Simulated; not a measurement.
Input (PBE0/def2-QZVPP):
A basis named .json is the Basis Set Exchange file of that set.

Input:
```yaml
crystal:
  periodic: [false, false, false]
  atoms:
    - {symbol: F, position_ang: [-0.00000000, -0.00000000, -1.19889826]}
    - {symbol: B, position_ang: [0.00000000, 0.00000000, 0.08714772]}
    - {symbol: O, position_ang: [0.00000000, 0.00000000, 1.29429322]}
basis:
  gaussian:
    orbitals: def2-QZVPP.json
hamiltonian:
  xc: {name: PBE0}
```

End of the output:

```
integrals: 0.04 GiB planned
558 factors; their error is unknown
mean field: 0.51 GiB planned
mean field evaluation 1: about -5433.4269 eV, gradient 6.1e1 eV
mean field evaluation 2: about -5409.5156 eV, gradient 1.2e2 eV
mean field evaluation 4: about -5439.2227 eV, gradient 7.7e0 eV
mean field evaluation 8: about -5439.2980 eV, gradient 1.6e-1 eV
mean field -5439.29800417 eV, -199.8905147645 hartree, gradient 8.1e-5 eV, S^2 0.000000; 0 other end points of the search recorded, 0 dependent functions left out
reference -5439.29802858 eV, -199.8905156618 hartree; 11, 11 occupied and 160, 160 virtual orbitals, 558 factors
Total energy: -5439.29802858 eV, -199.8905156618 hartree
```
